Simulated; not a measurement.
Cn68+, 44 electrons, occupied as [Kr] 4d8 (not the ground configuration).

Calculated with a radial shooting solver on a logarithmic mesh with Libxc functionals: scalar-relativistic Kohn-Sham, PBEsol, spin-polarised, spherical densities, point nucleus; open shells are filled with parallel spins first (spin-orbit coupling, left out, can overturn this in heavy ions).

Energy parts (Ry):
part                        energy
total                  -86284.5988
kinetic                119117.0440
electron-nucleus      -219323.6272
Hartree                 14919.9179
exchange-correlation     -997.9336

Orbitals (lengths in bohr, moments of r in powers of bohr; <r^-3> diverges for s and p1/2; r(90%) holds 90 % of the orbital's charge):
1s up: occ. 1; eigenvalue (Ry) -14542.33; r(90%) 0.0186; <r^2> 0.0001384; <r> 0.009715
1s down: occ. 1; eigenvalue (Ry) -14542.32; r(90%) 0.0186; <r^2> 0.0001384; <r> 0.009715
2s up: occ. 1; eigenvalue (Ry) -3202.038; r(90%) 0.0648; <r^2> 0.002015; <r> 0.04088
2s down: occ. 1; eigenvalue (Ry) -3201.782; r(90%) 0.0648; <r^2> 0.002015; <r> 0.04088
2p up: occ. 3; eigenvalue (Ry) -2461.165; <r^-3> 116600; r(90%) 0.0684; <r^2> 0.002129; <r> 0.04155
2p down: occ. 3; eigenvalue (Ry) -2460.915; <r^-3> 116600; r(90%) 0.0684; <r^2> 0.002129; <r> 0.04154
3s up: occ. 1; eigenvalue (Ry) -1071.661; r(90%) 0.157; <r^2> 0.01297; <r> 0.1062
3s down: occ. 1; eigenvalue (Ry) -1071.498; r(90%) 0.157; <r^2> 0.01297; <r> 0.1062
3p up: occ. 3; eigenvalue (Ry) -872.5429; <r^-3> 31470; r(90%) 0.173; <r^2> 0.01560; <r> 0.1159
3p down: occ. 3; eigenvalue (Ry) -872.3726; <r^-3> 31480; r(90%) 0.173; <r^2> 0.01560; <r> 0.1158
3d up: occ. 5; eigenvalue (Ry) -758.4283; <r^-3> 2755; r(90%) 0.164; <r^2> 0.01322; <r> 0.1066
3d down: occ. 5; eigenvalue (Ry) -758.1833; <r^-3> 2755; r(90%) 0.164; <r^2> 0.01322; <r> 0.1066
4s up: occ. 1; eigenvalue (Ry) -488.5535; r(90%) 0.307; <r^2> 0.05272; <r> 0.2162
4s down: occ. 1; eigenvalue (Ry) -487.9592; r(90%) 0.307; <r^2> 0.05272; <r> 0.2162
4p up: occ. 3; eigenvalue (Ry) -417.8287; <r^-3> 10870; r(90%) 0.340; <r^2> 0.06410; <r> 0.2377
4p down: occ. 3; eigenvalue (Ry) -417.2425; <r^-3> 10870; r(90%) 0.340; <r^2> 0.06413; <r> 0.2378
4d up: occ. 5; eigenvalue (Ry) -372.7361; <r^-3> 948.8; r(90%) 0.346; <r^2> 0.06487; <r> 0.2380
4d down: occ. 3; eigenvalue (Ry) -372.1434; <r^-3> 948.5; r(90%) 0.347; <r^2> 0.06490; <r> 0.2380
5s up: occ. 0; eigenvalue (Ry) -276.1231; r(90%) 0.520; <r^2> 0.1569; <r> 0.3744
5s down: occ. 0; eigenvalue (Ry) -275.8152; r(90%) 0.521; <r^2> 0.1571; <r> 0.3747
5p up: occ. 0; eigenvalue (Ry) -244.7086; <r^-3> 4809; r(90%) 0.569; <r^2> 0.1871; <r> 0.4081
5p down: occ. 0; eigenvalue (Ry) -244.4487; <r^-3> 4799; r(90%) 0.569; <r^2> 0.1873; <r> 0.4084

The highest occupied level is 4d down at -5063.3 eV. The density falls to 0.001 e/bohr^3 at r = 0.69 bohr. Summed over all electrons, <r^2> = 1.278 bohr^2, which gives a Langevin (diamagnetic) susceptibility term of -1.01 x 10^-6 cm^3/mol. Spin moment in Bohr magnetons: 2.

The run behind this took 0.25 s of wall time on one thread (processor not recorded).
